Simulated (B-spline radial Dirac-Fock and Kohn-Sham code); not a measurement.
Core-level shifts of berkelium with charge state

These are calculated numbers from a radial finite-basis atomic code; the model is relaxed Dirac-Fock hole states (ΔSCF) with Breit and QED corrections and a finite nucleus. Each ion is free and in its tabulated ground configuration. No correlation.

Reference: Bk³²⁺, [Kr] 4d10 4f14 5s2 5p3, with K 132553.3 eV, L3 20427.4 eV, M3 5952.5 eV, M5 5100.5 eV, N1 2689.0 eV, Kα1 (K-L3) 112126.0 eV, Kβ1 (K-M3) 126600.8 eV, Lα1 (L3-M5) 15326.8 eV. Shifts from it, in eV (a dash: the subshell is empty, belongs to an open shell averaged over j, or its hole state is left out as unreliable):

```tsv
ion	configuration	K	L3	M3	M5	N1	Kα1	Kβ1	Lα1
Bk³³⁺	[Kr] 4d10 4f14 5s2 5p2	+54.9	+51.6	+48.6	+49.1	+45.7	+3.31	+6.30	+2.50
Bk³⁴⁺	[Kr] 4d10 4f14 5s2 5p1	+110.5	+103.8	+97.7	+98.7	+91.8	+6.72	+12.81	+5.07
Bk³⁵⁺	[Kr] 4d10 4f14 5s2	+166.9	+156.6	+147.3	+148.9	+138.4	+10.25	+19.52	+7.73
Bk³⁶⁺	[Kr] 4d10 4f14 5s1	+225.6	+212.6	+200.2	+202.2	–	+12.99	+25.38	+10.39
Bk³⁷⁺	[Kr] 4d10 4f14	+286.5	+269.3	+253.7	+256.1	+235.7	+17.29	+32.89	+13.13
Bk³⁸⁺	[Kr] 4d10 4f13	+367.3	+351.7	+335.6	+338.4	+306.9	+15.62	+31.70	+13.33
Bk³⁹⁺	[Kr] 4d10 4f12	+449.5	+435.6	+418.9	+422.0	+378.9	+13.90	+30.61	+13.63
Bk⁴⁰⁺	[Kr] 4d10 4f11	?	?	?	?	?	?	?	?
Bk⁴¹⁺	[Kr] 4d10 4f10	+618.3	+608.0	+589.6	+593.4	+525.5	+10.31	+28.71	+14.56
```

**Question.** Give the missing shifts for Bk⁴⁰⁺.

**Answer.** K +533.2, L3 +521.1, M3 +503.6, M5 +507.0, N1 +451.7, Kα1 +12.13, Kβ1 +29.60, Lα1 +14.03 (eV).

Over this range K (1s) moves by +618.3 eV and Kα1 by +10.3 eV: a line is a difference of two levels that shift in the same direction.
